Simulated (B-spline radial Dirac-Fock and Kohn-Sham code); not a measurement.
## Elastic scattering of 10 keV electrons by neutral astatine

These are calculated numbers from a radial atomic solver; the model is relativistic (Dirac) partial waves in the static field of the Dirac-Fock atom with Furness-McCarthy exchange, without polarisation or absorption potentials.

| θ (°) | dσ/dΩ (a₀²/sr) | Sherman function |
| --- | --- | --- |
| 0 | 380 | 0.000 |
| 1 | 304 | 0.000 |
| 2 | 173 | 0.000 |
| 3 | 87.5 | 0.000 |
| 5 | 25.5 | 0.000 |
| 7 | 9.90 | 0.000 |
| 10 | 3.45 | 0.000 |
| 15 | 1.06 | 0.004 |
| 20 | 0.451 | 0.007 |
| 25 | 0.239 | 0.006 |
| 30 | 0.146 | -0.004 |
| 40 | 0.0678 | -0.036 |
| 50 | 0.0383 | -0.037 |
| 60 | 0.0240 | 0.023 |
| 70 | 0.0158 | 0.120 |
| 80 | 0.0107 | 0.195 |
| 90 | 0.00758 | 0.173 |
| 100 | 0.00608 | 0.013 |
| 110 | 0.00596 | -0.193 |
| 120 | 0.00695 | -0.299 |
| 130 | 0.00873 | -0.294 |
| 140 | 0.0109 | -0.239 |
| 150 | 0.0131 | -0.174 |
| 160 | 0.0149 | -0.111 |
| 170 | 0.0161 | -0.054 |
| 180 | 0.0165 | 0.000 |

The total elastic cross section is 3.60 a₀², the first transport cross section 0.178 a₀² and the second, weighted with (3/2) sin²θ, 0.271 a₀². The mean deflection is ⟨1 − cos θ⟩ = 0.0495, and 1.5 % of the collisions scatter beyond 90°.

On this grid of angles the cross section has a minimum near 110°.

Phase shifts modulo π (rad) for κ = −1 to −5: 1.032, -0.738, 1.131, 0.188, -0.492.
